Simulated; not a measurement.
Start from `N[C](F)(F)[GeH3]` and change one atom or group to get `COC(N)(F)F`.

PBE0-D4/def2-TZVP geometries, multiplicity 1. Each molecule was computed in one conformer, which needn't be the lowest.

Scalar relativity is left out up to krypton.

```json
{"property": "HOMO–LUMO gap (PBE0/def2-TZVPP) / eV", "`N[C](F)(F)[GeH3]`": "7.96"}
{"property": "HOMO–LUMO gap (ωB97M-V/def2-TZVPP) / eV", "`N[C](F)(F)[GeH3]`": "11.77"}
{"property": "LUMO energy (ωB97M-V/def2-TZVPP) / eV", "`N[C](F)(F)[GeH3]`": "1.91"}
{"property": "size of the dipole moment (B3LYP/def2-TZVPP) / D", "`N[C](F)(F)[GeH3]`": "2.88"}
{"property": "LUMO energy (PBE/def2-TZVPP) / eV", "`N[C](F)(F)[GeH3]`": "-0.43"}
{"property": "HOMO–LUMO gap (PBE/def2-TZVPP) / eV", "`N[C](F)(F)[GeH3]`": "5.81"}
```

(1) What does the change do to each property? (An estimate is asked.)

Answers

(1) Computed: 
| property | `COC(N)(F)F` | shift |
| --- | --- | --- |
| HOMO–LUMO gap (PBE0/def2-TZVPP) / eV | 9.57 | 1.61 |
| HOMO–LUMO gap (ωB97M-V/def2-TZVPP) / eV | 13.38 | 1.61 |
| LUMO energy (ωB97M-V/def2-TZVPP) / eV | 2.55 | 0.64 |
| size of the dipole moment (B3LYP/def2-TZVPP) / D | 2.24 | -0.64 |
| LUMO energy (PBE/def2-TZVPP) / eV | 0.35 | 0.78 |
| HOMO–LUMO gap (PBE/def2-TZVPP) / eV | 7.10 | 1.29 |

With PBE0 the HOMO falls by 0.78 eV and the LUMO rises by 0.82 eV, so the gap widens by about 1.60 eV. PBE moves the HOMO by -0.51 eV and ωB97M-V by -0.97 eV. Dipoles are sizes alone; their direction can turn.

B3LYP here is the variant with VWN-RPA as its local correlation; programs differ in this.

Positive LUMOs are unbound, so they and the gaps depend on the basis.

Wall-clock times of runs on species here (10 to 11 atoms): PBE0-D4/def2-TZVPP single point (2 runs), 2.9 s each; wB97M-V/def2-TZVPP single point (2 runs), 9.5 to 11 s each; PBE0-D4/def2-TZVP relaxation (2 runs), 26 s each. They ran on 4 threads of Arm Neoverse V2 or Intel Xeon Platinum 8259CL. The hosts were shared, so the times are rough. The program was a development build.
